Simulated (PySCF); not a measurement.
A PySCF script (with the pyscf-properties extension) for the NMR shieldings of `C#CB/C=C/CC[SiH3]`, C$_{6}$H$_{11}$BSi, on a GFN2-xTB geometry:

```python
import basis_set_exchange as bse
import numpy as np
from pyscf import gto, dft
from pyscf.prop import nmr

atoms = """
C    -4.938378    0.788567   -1.420197
C    -4.042961    0.352862   -0.739635
B    -2.923765   -0.184429    0.111423
C    -1.484194   -0.202777   -0.439512
C    -0.428632   -0.626709    0.265653
C     0.984596   -0.643822   -0.210400
C     1.850424    0.306455    0.625712
Si    3.676345    0.290300    0.092774
H    -5.720805    1.168014   -2.012869
H    -3.158548   -0.583264    1.189541
H    -1.290715    0.138663   -1.452613
H    -0.568984   -0.966794    1.285517
H     1.031962   -0.356752   -1.263095
H     1.382026   -1.659334   -0.116928
H     1.442268    1.315996    0.541852
H     1.768242    0.027875    1.678676
H     4.218753   -1.054584    0.299647
H     4.420429    1.259432    0.898220
H     3.772133    0.639554   -1.326064
"""
names = dict.fromkeys(["C", "B", "Si", "H"], "pcSseg-1")
basis = {el: gto.basis.parse(bse.get_basis(n, elements=[el], fmt="nwchem")) for el, n in names.items()}
mol = gto.M(atom=atoms, basis=basis, charge=0, verbose=0)
mf = dft.RKS(mol, xc="PBE0")
mf.grids.level = 2
mf.grids.alignment = dft.numint.BLKSIZE   # the property module wants whole blocks of grid points
mf.conv_tol = 1e-9
mf.kernel()

calc = nmr.RKS(mf)   # GIAO
C = mf.mo_coeff
Co = C[:, mf.mo_occ > 0]
resp = mf.gen_response(singlet=True, hermi=2)
def vind(x):   # induced exchange potential for any number of trial vectors
    d = np.einsum("pi,xij,qj->xpq", C, 2 * x.reshape(-1, C.shape[1], Co.shape[1]), Co, optimize=True)
    return np.einsum("xpq,pi,qj->xij", resp(d - d.transpose(0, 2, 1)), C, Co, optimize=True).ravel()
mo1, _ = nmr.rhf.solve_mo1(calc, with_cphf=vind)
sigma = calc.kernel(mo1)
for i, s in enumerate(sigma):   # ppm
    w = np.linalg.eigvalsh((s + s.T) / 2)
    print("%2d %-2s iso %8.1f  s11 %8.1f  s22 %8.1f  s33 %8.1f" % (i, mol.atom_pure_symbol(i), w.mean(), *w))
```

**Question.** What does it print?

**Answer.** 
```
 0 C  iso     57.7  s11      4.6  s22     25.4  s33    143.2
 1 C  iso     85.2  s11    -21.1  s22    -15.4  s33    292.0
 2 B  iso     45.8  s11     -7.6  s22     20.3  s33    124.6
 3 C  iso     41.0  s11    -69.8  s22     35.4  s33    157.4
 4 C  iso      4.6  s11   -115.6  s22     -7.7  s33    137.1
 5 C  iso    147.1  s11    133.2  s22    141.9  s33    166.1
 6 C  iso    175.3  s11    165.9  s22    170.6  s33    189.4
 7 Si iso    417.7  s11    389.9  s22    396.4  s33    466.9
 8 H  iso     27.4  s11     24.9  s22     25.5  s33     31.8
 9 H  iso     25.6  s11     22.4  s22     26.1  s33     28.4
10 H  iso     24.8  s11     19.5  s22     24.3  s33     30.7
11 H  iso     24.5  s11     20.5  s22     24.3  s33     28.7
12 H  iso     29.5  s11     25.2  s22     29.5  s33     33.9
13 H  iso     29.3  s11     25.3  s22     28.9  s33     33.6
14 H  iso     31.0  s11     26.5  s22     30.1  s33     36.5
15 H  iso     30.8  s11     26.1  s22     29.6  s33     36.6
16 H  iso     27.9  s11     24.6  s22     26.1  s33     32.9
17 H  iso     27.7  s11     24.3  s22     25.3  s33     33.4
18 H  iso     27.9  s11     24.4  s22     26.4  s33     32.8
```

These numbers come from an equivalent density-fitted implementation of the same equations, which agrees with the script to about 0.01 ppm for H and up to a few tenths of a ppm for heavy atoms, so last digits may differ.

Size and cost of the density-fitted run: 198 basis functions, 66 s wall time on 1 thread of an Arm Neoverse N1, shared host; peak memory 0.87 GiB.
